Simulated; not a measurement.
Consider the substitution at a C–Si bond: `C#C[SiH2]F` + `FB[SeH]` → `C#C[Se]BF` + `F[SiH3]`.

Program: an electronic-structure code. Geometries: PBE0-D4/def2-TZVP. ΔE: electronic, gas phase. CCSD(T)/CBS adds triple-zeta CCSD(T) − MP2 to the extrapolated MP2 energy (def2 sets, frozen cores). This one scheme is used for every species. Functionals use def2-TZVPP. For Se outer-core shells are correlated without core-valence functions, which leaves a few kJ/mol of doubt a bond. Scalar relativity is left out up to krypton. One conformer a species, not always the lowest.

| level | ΔE (eV) |
| --- | --- |
| r2SCANh | 0.88 |
| HF/CBS(def2) | 0.94 |

**Question.** What does CCSD(T)/CBS give? (Estimate.)

**Answer.** The program gave: +0.88 eV. The listed levels differ from it by 0.00, 0.06 eV.

Largest T1 diagnostic among the species: 0.013.

Leaving LDA and LC-ωPBE aside and taking each functional with its dispersion term where it has one, the values, not all of them listed here, spread over 0.11 eV, from revPBE-D4 to r2SCAN0-D4. In def2-TZVPP, CCSD(T) changes the Hartree–Fock value by −0.09 eV (the triples alone add −0.02 eV) and MP2 changes it by −0.13 eV.

CCSD(T)/CBS has its own doubt, a few kJ/mol and more with outer-core shells, so smaller differences from it don't rank the levels.

Wall times of runs on species here (5 to 7 atoms): revPBE-D4/def2-TZVPP single point (4 runs), 0.5 to 2.6 s each; PBE0-D4/def2-TZVP vibrational analysis (4 runs), 7.5 s to 4.4 min each. They ran on 2 threads of Intel Xeon Platinum 8259CL (where recorded). Some hosts were shared, and the program was a development build.
